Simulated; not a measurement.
C12H24Cl3MnO3⁻, that is mer-MnCl3(THF)3 with one electron more. Charge -1, multiplicity 6. Geometry PBE-D4/def2-SVP, that of the neutral quintet; atoms count from 1.

Cartesian coordinates in Å:
```
Mn 0.094 0.530 -0.189
Cl 2.342 0.399 -0.497
Cl -2.137 0.494 0.313
Cl -0.060 2.466 -1.288
O 0.215 -1.304 0.755
C -0.690 -2.415 0.483
C -0.062 -3.608 1.201
C 0.705 -2.942 2.354
C 1.268 -1.700 1.677
H -0.765 -2.526 -0.616
H -1.686 -2.131 0.880
H -0.824 -4.337 1.540
H 0.644 -4.142 0.531
H 0.010 -2.658 3.172
H 1.499 -3.583 2.783
H 1.458 -0.837 2.342
H 2.189 -1.904 1.091
O 0.593 1.409 1.934
C -0.455 1.667 2.888
C -0.906 3.098 2.580
C 0.384 3.776 2.044
C 1.391 2.616 1.922
H -0.028 1.578 3.915
H -1.237 0.901 2.735
H -1.682 3.065 1.791
H -1.331 3.604 3.469
H 0.201 4.230 1.052
H 0.764 4.565 2.723
H 1.983 2.605 0.989
H 2.084 2.580 2.794
O -0.333 -0.636 -2.172
C 0.758 -0.731 -3.134
C 0.093 -0.747 -4.507
C -1.139 0.134 -4.260
C -1.571 -0.319 -2.871
H 1.350 -1.638 -2.896
H 1.415 0.154 -3.001
H 0.764 -0.361 -5.300
H -0.214 -1.777 -4.790
H -0.847 1.205 -4.226
H -1.937 0.010 -5.018
H -2.108 0.449 -2.284
H -2.196 -1.241 -2.908
```

Single mean-field runs in def2-TZVP are fitted with def2-universal-jkfit.

Problem. Estimate the Mulliken populations of the heavy atoms from the PBE0/def2-TZVP orbitals of the program.

Solution. 
| atom | charge (e) | spin (α − β) | d electrons |
| --- | --- | --- | --- |
| Mn1 | 0.76 | 4.78 | 5.37 |
| Cl2 | -0.63 | 0.06 | – |
| Cl3 | -0.63 | 0.05 | – |
| Cl4 | -0.62 | 0.08 | – |
| O5 | -0.22 | -0.02 | – |
| C6 | -0.09 | 0.01 | – |
| C7 | -0.17 | 0.00 | – |
| C8 | -0.16 | 0.00 | – |
| C9 | -0.10 | 0.01 | – |
| O18 | -0.31 | -0.01 | – |
| C19 | -0.06 | 0.00 | – |
| C20 | -0.16 | 0.00 | – |
| C21 | -0.18 | 0.00 | – |
| C22 | -0.04 | 0.00 | – |
| O31 | -0.31 | -0.01 | – |
| C32 | -0.07 | 0.00 | – |
| C33 | -0.17 | 0.00 | – |
| C34 | -0.17 | 0.00 | – |
| C35 | -0.06 | 0.00 | – |
Mulliken values depend strongly on the basis.

Problem. Where does the spin sit?

Solution. Summed by element: Mn 4.78, Cl 0.19, O -0.03, C 0.04, H 0.02, of 5 unpaired in all. Largest on single atoms: Mn1 4.78, Cl4 0.08, Cl2 0.06.

Problem. And the Mayer bond orders between heavy atoms (over 0.3)?

Solution. Mn1–Cl2 0.55 (2.27 Å); Mn1–Cl3 0.52 (2.29 Å); Mn1–Cl4 0.59 (2.23 Å); O5–C6 0.92 (1.46 Å); O5–C9 0.92 (1.45 Å); C6–C7 1.02 (1.53 Å); C7–C8 1.01 (1.54 Å); C8–C9 1.01 (1.52 Å); O18–C19 0.93 (1.44 Å); O18–C22 0.91 (1.45 Å); C19–C20 1.08 (1.53 Å); C20–C21 1.06 (1.55 Å); C21–C22 1.07 (1.54 Å); O31–C32 0.93 (1.46 Å); O31–C35 0.91 (1.46 Å); C32–C33 1.02 (1.53 Å); C33–C34 1.01 (1.53 Å); C34–C35 1.03 (1.52 Å).
